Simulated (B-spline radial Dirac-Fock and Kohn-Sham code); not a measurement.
# Scattering functions of Mo³⁴⁺

System: molybdenum as Mo³⁴⁺ in the configuration [He] 2s2 2p4.

Method: relativistic Hartree-Fock (Dirac-Fock) wave functions, averaged over the configuration. Computed with an atomic code on a B-spline grid. f₀ is the Fourier transform of the spherical electron density, S the Waller-Hartree incoherent function, and s = sin θ/λ. The electron scattering factor follows from the Mott-Bethe formula f_e = 0.023934 Å⁻¹·(Z − f₀)/s².

| s (Å⁻¹) | f₀ | S | f_e (Å) |
| --- | --- | --- | --- |
| 0 | 8.000 | 0.000 | – |
| 0.1 | 7.990 | 0.013 | 81.399 |
| 0.12 | 7.986 | 0.018 | 56.534 |
| 0.15 | 7.978 | 0.028 | 36.190 |
| 0.18 | 7.968 | 0.040 | 25.139 |
| 0.22 | 7.952 | 0.060 | 16.837 |
| 0.27 | 7.929 | 0.090 | 11.186 |
| 0.33 | 7.894 | 0.135 | 7.496 |
| 0.4 | 7.844 | 0.197 | 5.109 |
| 0.49 | 7.768 | 0.292 | 3.412 |
| 0.6 | 7.656 | 0.432 | 2.283 |
| 0.73 | 7.498 | 0.627 | 1.550 |
| 0.89 | 7.270 | 0.905 | 1.049 |
| 1.09 | 6.940 | 1.299 | 0.706 |
| 1.33 | 6.495 | 1.818 | 0.480 |
| 1.63 | 5.891 | 2.494 | 0.325 |
| 1.99 | 5.147 | 3.282 | 0.223 |
| 2.43 | 4.283 | 4.135 | 0.153 |
| 2.96 | 3.391 | 4.947 | 0.105 |
| 3.62 | 2.561 | 5.648 | 0.072 |
| 4.42 | 1.926 | 6.179 | 0.049 |
| 5.39 | 1.512 | 6.585 | 0.033 |
| 6.58 | 1.254 | 6.939 | 0.023 |

f₀ starts at the number of electrons, 8, and has fallen to half at s ≈ 2.60 Å⁻¹. The sum of ⟨r²⟩ over the electrons is 0.1338 bohr². For an ion f_e diverges as s goes to zero, because of the net charge.
